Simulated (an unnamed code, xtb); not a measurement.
One start, two levels: [HfCl3]+ (intended: SMILES [Cl][Hf+]([Cl])[Cl]), positions of Hf1 and Cl2 exchanged.

```xyz
4

Hf     0.1690     0.9299    -1.7914
Cl    -0.4718     0.4663     0.2957
Cl     1.4726     0.2488     1.3660
Cl    -1.1698    -1.6451     0.1298
```
Charge +1, spin multiplicity 1.

With GFN2-xTB as run in xtb the first stationary point (minimum) lies 480.5 kJ/mol below the start; it rearranges (formed Cl2–Cl3); point group Cs.

### Question
What does PBE0/def2-TZVP with def2 ECPs, restricted as run in the unnamed code give from the same start?

### Answer
A different structure: the first stationary point (minimum) lies 1100.6 kJ/mol below the start; the intended bonds are there; point group C3v.
Bond lengths (Å): Hf1–Cl2 2.256, Hf1–Cl3 2.256, Hf1–Cl4 2.256; angles (°): Cl2–Hf1–Cl3 109.3, Cl2–Hf1–Cl4 109.3, Cl3–Hf1–Cl4 109.3. Spin–orbit coupling is left out, which matters for heavy atoms. Bonds are judged by distance (1.2 times the sum of covalent radii, 1.32 for bridging hydrogen, 1.5 where pieces are held stiffly; atoms across a flat four-ring of two O, N, S or halogen bridges, and doubly bridged s-block atoms, are not joined).
